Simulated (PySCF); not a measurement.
## Mt⁷⁴⁺: fine-structure interval

Mt⁷⁴⁺ [Ar] 3d10 4s2 4p5 [4p1/2^2 4p3/2^3, M_J = 3/2] → Mt⁷⁴⁺ [Ar] 3d10 4s2 4p5 [4p1/2^1 4p3/2^4, M_J = 1/2], as a difference of total energies. Calculation: PySCF 2.14, in an even-tempered Gaussian basis (15 s from 16 bohr⁻², ratio 2.8; 14 p from 21 bohr⁻², ratio 2.8; 9 d from 37 bohr⁻², ratio 2.8; 4 f from 88 bohr⁻², ratio 3); the two-component X2C-1e Hamiltonian. Correlated levels: [Ne] frozen; the 70 highest virtual spinors dropped. "Screened" scales the spin-orbit matrix elements by Boettger's factors to mimic the two-electron term; Breit and QED terms are absent.

```
                    method  fine-structure interval (cm⁻¹)
 GHF (screened spin-orbit)                         6359700
GMP2 (screened spin-orbit)                         6357000
     GHF (bare spin-orbit)                         6521800
```
